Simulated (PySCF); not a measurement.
PySCF input for AlCl, SMILES [Al][Cl] (connectivity only; charge and spin as stated), neutral, multiplicity 1, ωB97X/def2-TZVPD. Geometry optimised at PBE0-D3(BJ)/def2-TZVPD.

```python
import numpy as np
from pyscf import gto, scf, dft, lo
from pyscf.data import radii
from pyscf.prop.polarizability import rks as pol

mol = gto.M(
    atom='''
    Al    0.00000000    0.00000000   -1.21662741
    Cl    0.00000000    0.00000000    0.93036214
    ''',
    basis='def2-TZVPD',
    charge=0,
    spin=0,
    symmetry=True,
    symmetry_subgroup='C2v',
    max_memory=1600,
    verbose=4,
)
mf = dft.RKS(mol, xc='wb97x').density_fit(auxbasis='def2-universal-jkfit')
mf.grids.level = 3
mf.conv_tol = 1e-10
mf.max_cycle = 100
mf.kernel()
mf.analyze()

# [left out here: the lines that compute and print the populations, bond orders and multipoles]
```

It prints:

```
PySCF version 2.14.0

[INPUT] verbose = 4
[INPUT] num. atoms = 2
[INPUT] num. electrons = 30
[INPUT] charge = 0
[INPUT] spin (= nelec alpha-beta = 2S) = 0
[INPUT] symmetry True subgroup C2v
[INPUT] Mole.unit = angstrom
[INPUT] Symbol           X                Y                Z      unit          X                Y                Z       unit  Magmom
[INPUT]  1 Al     0.000000000000   0.000000000000  -1.216627410000 AA    0.000000000000   0.000000000000  -2.299092600539 Bohr   0.0
[INPUT]  2 Cl     0.000000000000   0.000000000000   0.930362140000 AA    0.000000000000   0.000000000000   1.758129641264 Bohr   0.0

nuclear repulsion = 54.470765175974
point group symmetry = Coov, use subgroup C2v
symmetry origin: [0.00000000e+00 0.00000000e+00 3.14954344e-09]
symmetry axis x: [1. 0. 0.]
symmetry axis y: [0. 1. 0.]
symmetry axis z: [0. 0. 1.]
num. orbitals of irrep A1 = 39
num. orbitals of irrep A2 = 8
num. orbitals of irrep B1 = 21
num. orbitals of irrep B2 = 21
number of shells = 31
number of NR pGTOs = 141
number of NR cGTOs = 89
basis = def2-TZVPD
ecp = {}


[settings echo left out]
init E= -702.600058594713
HOMO (A1) = -0.272701152203179  LUMO (B1) = -0.0142507202341822  gap/eV = 7.03279
cycle= 1 E= -702.656344520137  delta_E= -0.0563  |g|= 0.302  |ddm|= 0.91
HOMO (A1) = -0.333755602775152  LUMO (B2) = -0.0104538514471955  gap/eV = 8.79749
cycle= 2 E= -702.677335376037  delta_E= -0.021  |g|= 0.255  |ddm|= 0.568
HOMO (A1) = -0.340240113146571  LUMO (B2) = 0.00274635057690986  gap/eV = 9.33314
cycle= 3 E= -702.690878798425  delta_E= -0.0135  |g|= 0.0215  |ddm|= 0.208
HOMO (A1) = -0.337771134636217  LUMO (B2) = 0.00648917708257812  gap/eV = 9.36780
cycle= 4 E= -702.691071580676  delta_E= -0.000193  |g|= 0.00578  |ddm|= 0.0491
HOMO (A1) = -0.337063519903218  LUMO (B2) = 0.00720961806522702  gap/eV = 9.36815
cycle= 5 E= -702.691103764991  delta_E= -3.22e-05  |g|= 0.00143  |ddm|= 0.0305
HOMO (A1) = -0.33717863543788  LUMO (B2) = 0.00696914027447271  gap/eV = 9.36474
cycle= 6 E= -702.691105330025  delta_E= -1.57e-06  |g|= 0.000363  |ddm|= 0.00773
HOMO (A1) = -0.337197621223186  LUMO (B2) = 0.00693354372167043  gap/eV = 9.36429
cycle= 7 E= -702.691105442154  delta_E= -1.12e-07  |g|= 0.000123  |ddm|= 0.00206
HOMO (A1) = -0.337192287631169  LUMO (B1) = 0.00692838681668562  gap/eV = 9.36400
cycle= 8 E= -702.691105454982  delta_E= -1.28e-08  |g|= 2.18e-05  |ddm|= 0.000737
HOMO (A1) = -0.337191128832437  LUMO (B1) = 0.00692730673326913  gap/eV = 9.36394
cycle= 9 E= -702.691105455494  delta_E= -5.11e-10  |g|= 2.15e-06  |ddm|= 0.000143
HOMO (A1) = -0.337190915316118  LUMO (B1) = 0.0069275080281237  gap/eV = 9.36394
cycle= 10 E= -702.6911054555  delta_E= -5.91e-12  |g|= 7.25e-07  |ddm|= 7.12e-06
HOMO (A1) = -0.337190993486718  LUMO (B1) = 0.00692746276070544  gap/eV = 9.36394
Extra cycle  E= -702.6911054555  delta_E= -6.82e-13  |g|= 3.19e-07  |ddm|= 1.82e-06
converged SCF energy = -702.6911054555
**** SCF Summaries ****
Total Energy =                        -702.691105455500406
Nuclear Repulsion Energy =              54.470765175973966
One-electron Energy =                -1081.496206548886221
Two-electron Energy =                  324.334335917411920
Two-electron Coulomb Energy =          371.214959486431553
DFT Exchange-Correlation Energy =      -46.880623569019633
HOMO-LUMO gap [eV] =                     9.363940149555129
Wave-function symmetry = A1
occupancy for each irrep:     A1   A2   B1   B2
                               9    0    3    3
**** MO energy ****
MO #1 (A1 #1), energy= -101.470850077647 occ= 2
MO #2 (A1 #2), energy= -56.0794718790322 occ= 2
MO #3 (A1 #3), energy= -9.52245242107495 occ= 2
MO #4 (A1 #4), energy= -7.27816820796537 occ= 2
MO #5 (B1 #1), energy= -7.2765448201202 occ= 2
MO #6 (B2 #1), energy= -7.2765448201202 occ= 2
MO #7 (A1 #5), energy= -4.27163688812223 occ= 2
MO #8 (B1 #2), energy= -2.82213656673019 occ= 2
MO #9 (B2 #2), energy= -2.82213656673019 occ= 2
MO #10 (A1 #6), energy= -2.81737970013333 occ= 2
MO #11 (A1 #7), energy= -0.926475600907228 occ= 2
MO #12 (A1 #8), energy= -0.51116757023922 occ= 2
MO #13 (B1 #3), energy= -0.430378269400761 occ= 2
MO #14 (B2 #3), energy= -0.430378269400766 occ= 2
MO #15 (A1 #9), energy= -0.337190993486718 occ= 2
MO #16 (B1 #4), energy= 0.00692746276070544 occ= 0
MO #17 (B2 #4), energy= 0.00692746276070721 occ= 0
MO #18 (A1 #10), energy= 0.0620955369372189 occ= 0
MO #19 (A1 #11), energy= 0.0716861079380337 occ= 0
MO #20 (A1 #12), energy= 0.102600417122034 occ= 0
MO #21 (B1 #5), energy= 0.109890512097314 occ= 0
MO #22 (B2 #5), energy= 0.109890512097316 occ= 0
MO #23 (A1 #13), energy= 0.116226097715243 occ= 0
MO #24 (A2 #1), energy= 0.116226188397561 occ= 0
MO #25 (B1 #6), energy= 0.143779801857605 occ= 0
MO #26 (B2 #6), energy= 0.143779801857608 occ= 0
MO #27 (A1 #14), energy= 0.178399016389442 occ= 0
MO #28 (A1 #15), energy= 0.230679048922301 occ= 0
MO #29 (A1 #16), energy= 0.272891334068175 occ= 0
MO #30 (A2 #2), energy= 0.272891911996037 occ= 0
MO #31 (A1 #17), energy= 0.279360285125232 occ= 0
MO #32 (B1 #7), energy= 0.289791883258356 occ= 0
MO #33 (B2 #7), energy= 0.289791883258358 occ= 0
MO #34 (B1 #8), energy= 0.320755061178572 occ= 0
MO #35 (B2 #8), energy= 0.320755061178573 occ= 0
MO #36 (A2 #3), energy= 0.328855318324121 occ= 0
MO #37 (A1 #18), energy= 0.328855373289606 occ= 0
MO #38 (A1 #19), energy= 0.329459147735538 occ= 0
MO #39 (B1 #9), energy= 0.422674353925776 occ= 0
MO #40 (B2 #9), energy= 0.422674353925776 occ= 0
MO #41 (A1 #20), energy= 0.444864159601554 occ= 0
MO #42 (A1 #21), energy= 0.496878266071949 occ= 0
MO #43 (B1 #10), energy= 0.618482038616799 occ= 0
MO #44 (B2 #10), energy= 0.618482038616801 occ= 0
MO #45 (A1 #22), energy= 0.66199589514887 occ= 0
MO #46 (B1 #11), energy= 0.696374487265917 occ= 0
MO #47 (B2 #11), energy= 0.696374487265919 occ= 0
MO #48 (A1 #23), energy= 0.708303846015824 occ= 0
MO #49 (A2 #4), energy= 0.708307009621988 occ= 0
MO #50 (B1 #12), energy= 0.828313083409471 occ= 0
MO #51 (B2 #12), energy= 0.828313083409471 occ= 0
MO #52 (A1 #24), energy= 0.849943590186469 occ= 0
MO #53 (A1 #25), energy= 0.871280984002894 occ= 0
MO #54 (A2 #5), energy= 0.871285166947522 occ= 0
MO #55 (A1 #26), energy= 0.893649331832915 occ= 0
MO #56 (A2 #6), energy= 0.893650740224373 occ= 0
MO #57 (B1 #13), energy= 0.918893210066651 occ= 0
MO #58 (B2 #13), energy= 0.918893210066656 occ= 0
MO #59 (A1 #27), energy= 0.950813572874065 occ= 0
MO #60 (B1 #14), energy= 1.09634681984832 occ= 0
MO #61 (B2 #14), energy= 1.09634681984832 occ= 0
MO #62 (A1 #28), energy= 1.16112864932478 occ= 0
MO #63 (A1 #29), energy= 1.22391048804374 occ= 0
MO #64 (B1 #15), energy= 1.97160863495984 occ= 0
MO #65 (B2 #15), energy= 1.97160863495986 occ= 0
MO #66 (A2 #7), energy= 2.04306596595745 occ= 0
MO #67 (A1 #30), energy= 2.04307358603537 occ= 0
MO #68 (B1 #16), energy= 2.10056192790688 occ= 0
MO #69 (B2 #16), energy= 2.10056192790688 occ= 0
MO #70 (A1 #31), energy= 2.11921727009578 occ= 0
MO #71 (B1 #17), energy= 2.2073760601933 occ= 0
MO #72 (B2 #17), energy= 2.20737606019331 occ= 0
MO #73 (A1 #32), energy= 2.2503733323444 occ= 0
MO #74 (A2 #8), energy= 2.25038190628096 occ= 0
MO #75 (A1 #33), energy= 2.3122677326963 occ= 0
MO #76 (B1 #18), energy= 2.44322571820535 occ= 0
MO #77 (B2 #18), energy= 2.44322571820536 occ= 0
MO #78 (B1 #19), energy= 2.47615519934645 occ= 0
MO #79 (B2 #19), energy= 2.47615519934645 occ= 0
MO #80 (A1 #34), energy= 2.5415256706046 occ= 0
MO #81 (A1 #35), energy= 2.85830828332066 occ= 0
MO #82 (A1 #36), energy= 7.0316101900367 occ= 0
MO #83 (B1 #20), energy= 9.26659518136509 occ= 0
MO #84 (B2 #20), energy= 9.26659518136511 occ= 0
MO #85 (A1 #37), energy= 9.52832326352219 occ= 0
MO #86 (B1 #21), energy= 10.8879780831791 occ= 0
MO #87 (B2 #21), energy= 10.8879780831791 occ= 0
MO #88 (A1 #38), energy= 11.1825795562742 occ= 0
MO #89 (A1 #39), energy= 24.9403350337351 occ= 0
 ** Mulliken pop on meta-lowdin orthogonal AOs  **
 ** Mulliken pop  **
pop of  0 Al 1s           1.99998
pop of  0 Al 2s           1.99969
pop of  0 Al 3s           1.84396
pop of  0 Al 4s           0.00860
pop of  0 Al 5s           0.00037
pop of  0 Al 6s           0.00012
pop of  0 Al 2px          1.99976
pop of  0 Al 2py          1.99976
pop of  0 Al 2pz          1.99982
pop of  0 Al 3px          0.10437
pop of  0 Al 3py          0.10437
pop of  0 Al 3pz          0.54045
pop of  0 Al 4px          0.00086
pop of  0 Al 4py          0.00086
pop of  0 Al 4pz          0.00698
pop of  0 Al 5px          0.00017
pop of  0 Al 5py          0.00017
pop of  0 Al 5pz          0.00042
pop of  0 Al 6px          0.00005
pop of  0 Al 6py          0.00005
pop of  0 Al 6pz          0.00026
pop of  0 Al 3dxy         0.00000
pop of  0 Al 3dyz         0.00655
pop of  0 Al 3dz^2        0.00965
pop of  0 Al 3dxz         0.00655
pop of  0 Al 3dx2-y2      0.00000
pop of  0 Al 4dxy         0.00000
pop of  0 Al 4dyz         0.00001
pop of  0 Al 4dz^2        0.00052
pop of  0 Al 4dxz         0.00001
pop of  0 Al 4dx2-y2      0.00000
pop of  0 Al 5dxy         0.00000
pop of  0 Al 5dyz         0.00016
pop of  0 Al 5dz^2        0.00057
pop of  0 Al 5dxz         0.00016
pop of  0 Al 5dx2-y2      0.00000
pop of  0 Al 4f-3         0.00000
pop of  0 Al 4f-2         0.00000
pop of  0 Al 4f-1         0.00061
pop of  0 Al 4f+0         0.00047
pop of  0 Al 4f+1         0.00061
pop of  0 Al 4f+2         0.00000
pop of  0 Al 4f+3         0.00000
pop of  1 Cl 1s           1.99999
pop of  1 Cl 2s           1.99974
pop of  1 Cl 3s           1.83594
pop of  1 Cl 4s           0.00125
pop of  1 Cl 5s           0.00225
pop of  1 Cl 6s           0.00114
pop of  1 Cl 2px          1.99993
pop of  1 Cl 2py          1.99993
pop of  1 Cl 2pz          1.99992
pop of  1 Cl 3px          1.88248
pop of  1 Cl 3py          1.88248
pop of  1 Cl 3pz          1.73422
pop of  1 Cl 4px          0.00012
pop of  1 Cl 4py          0.00012
pop of  1 Cl 4pz          0.00123
pop of  1 Cl 5px          0.00026
pop of  1 Cl 5py          0.00026
pop of  1 Cl 5pz          0.00131
pop of  1 Cl 6px          0.00043
pop of  1 Cl 6py          0.00043
pop of  1 Cl 6pz          0.00027
pop of  1 Cl 7px          0.00009
pop of  1 Cl 7py          0.00009
pop of  1 Cl 7pz          0.00003
pop of  1 Cl 3dxy         0.00000
pop of  1 Cl 3dyz         0.00344
pop of  1 Cl 3dz^2        0.00889
pop of  1 Cl 3dxz         0.00344
pop of  1 Cl 3dx2-y2      0.00000
pop of  1 Cl 4dxy         0.00000
pop of  1 Cl 4dyz         0.00050
pop of  1 Cl 4dz^2        0.00119
pop of  1 Cl 4dxz         0.00050
pop of  1 Cl 4dx2-y2      0.00000
pop of  1 Cl 5dxy         0.00000
pop of  1 Cl 5dyz         0.00000
pop of  1 Cl 5dz^2        0.00008
pop of  1 Cl 5dxz         0.00000
pop of  1 Cl 5dx2-y2      0.00000
pop of  1 Cl 4f-3         0.00000
pop of  1 Cl 4f-2         0.00000
pop of  1 Cl 4f-1         0.00020
pop of  1 Cl 4f+0         0.00068
pop of  1 Cl 4f+1         0.00020
pop of  1 Cl 4f+2         0.00000
pop of  1 Cl 4f+3         0.00000
 [note: PySCF takes these on meta-Lowdin orbitals]
 ** Mulliken atomic charges  **
charge of    0Al =      0.36306
charge of    1Cl =     -0.36306
Dipole moment(X, Y, Z, Debye):  0.00000,  0.00000, -1.62443
Mulliken charges [ 0.2375 -0.2375] spin [0. 0.]
lowdin charges [ 0.0919 -0.0919] spin [0. 0.]
meta_lowdin charges [ 0.3631 -0.3631] spin [0. 0.]
IAO charges [ 0.3962 -0.3962] spin [0. 0.]
bond order Al1-Cl2: Mayer 1.035, Wiberg (Lowdin) 2.525
dipole / D [ 0.      0.     -1.6244] traceless quadrupole (Buckingham) / D A [[ 1.8071  0.      0.    ]
 [ 0.      1.8071  0.    ]
 [ 0.      0.     -3.6142]]
ESP charges [ 0.1862 -0.1862]
Isotropic polarizability 54.0730874176
Polarizability anisotropy 11.6620505598
```

The calculation finished and met its thresholds.

Cost: around 8 core-seconds (rough).
